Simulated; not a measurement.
Consider the cleavage of the B–Si bond: `B[SiH2]N[SiH3]` + `NC(=O)S` → `BNC(=O)S` + `[SiH3]N[SiH3]`.

Gas-phase electronic energies from the program, PBE0-D4/def2-TZVP geometries. CCSD(T)/CBS adds triple-zeta CCSD(T) − MP2 to the extrapolated MP2 energy (def2 sets, frozen cores). This one scheme is used for every species. Functionals use def2-TZVPP. B3LYP here is the variant with VWN-RPA as its local correlation; programs differ in this. HSE06 is defined as in plane-wave codes. One conformer a species, not always the lowest.

| level | ΔE (kcal/mol) | difference from CCSD(T)/CBS |
| --- | --- | --- |
| PBE-D4 | -34.5 | 1.9 |
| revPBE-D4 | -34.4 | 2.0 |
| r2SCAN-D4 | -35.9 | 0.5 |
| B97M-V | -34.9 | 1.5 |
| PBE0-D4 | -34.8 | 1.6 |
| B3LYP-D4 | -36.6 | -0.2 |
| r2SCANh-D4 | -36.0 | 0.4 |
| r2SCAN0-D4 | -36.1 | 0.3 |
| HSE06-D4 | -34.8 | 1.6 |
| BHLYP-D4 | -37.0 | -0.6 |
| CAM-B3LYP-D4 | -37.3 | -0.9 |
| ωB97X-V | -35.6 | 0.8 |
| ωB97M-V | -36.9 | -0.5 |
| B2PLYP | -37.5 | -1.1 |
| PBE-QIDH | -36.5 | -0.1 |
| PBE | -34.5 | 1.9 |
| revPBE | -33.5 | 2.9 |
| BLYP | -36.2 | 0.2 |
| r2SCAN | -35.9 | 0.5 |
| PBE0 | -34.7 | 1.7 |
| r2SCANh | -36.0 | 0.4 |
| HSE06 | -34.8 | 1.6 |
| BHLYP | -37.1 | -0.7 |
| CAM-B3LYP | -37.3 | -0.9 |
| LC-ωPBE | -34.9 | 1.5 |
| RPA@PBE/def2-TZVPP | -37.3 | -0.9 |
| HF/def2-SVP | -39.6 | -3.2 |
| MP2/def2-SVP | -43.0 | -6.6 |
| CCSD/def2-SVP | -41.2 | -4.8 |
| CCSD(T)/def2-SVP | -41.8 | -5.4 |
| HF/def2-TZVPP | -36.8 | -0.4 |
| MP2/def2-TZVPP | -38.7 | -2.3 |
| SCS-MP2/def2-TZVPP | -38.3 | -1.9 |
| CCSD/def2-TZVPP | -36.7 | -0.3 |
| HF/def2-QZVPP | -36.8 | -0.4 |
| MP2/def2-QZVPP | -38.2 | -1.8 |
| SCS-MP2/def2-QZVPP | -37.9 | -1.5 |
| HF/CBS(def2) | -36.8 | -0.4 |
| MP2/CBS(def2) | -37.9 | -1.5 |
| CCSD/CBS(def2) | -36.0 | 0.4 |
| CCSD(T)/CBS | -36.4 | 0 |

Largest T1 diagnostic among the species: 0.016.

Leaving LDA and LC-ωPBE aside and taking each functional with its dispersion term where it has one, the values spread over 3.1 kcal/mol, from B2PLYP to revPBE-D4. LDA lies −2.3 kcal/mol from PBE without D4. At CCSD(T), def2-SVP lies −5.4 kcal/mol from the extrapolated value and def2-TZVPP −0.7 kcal/mol.

CCSD(T)/CBS has its own doubt, a few kJ/mol and more with outer-core shells, so smaller differences from it don't rank the levels.

Wall-clock times of runs on species here (7 to 12 atoms): revPBE-D4/def2-TZVPP single point (4 runs), 1.4 to 3.1 s each; PBE0-D4/def2-TZVPP single point (4 runs), 2.1 to 4.3 s each; r2SCAN0-D4/def2-TZVPP single point (4 runs), 3.1 to 6.5 s each; B97M-V/def2-TZVPP single point (4 runs), 5.5 to 11 s each; MP2/def2-QZVPP single point (3 runs), 11 to 23 s each; PBE0-D4/def2-TZVP vibrational analysis (4 runs), 62 s to 2.8 min each. They ran on 2 to 4 threads of various Arm Neoverse and Intel Xeon processors (where recorded). Some hosts were shared, and the program was a development build.
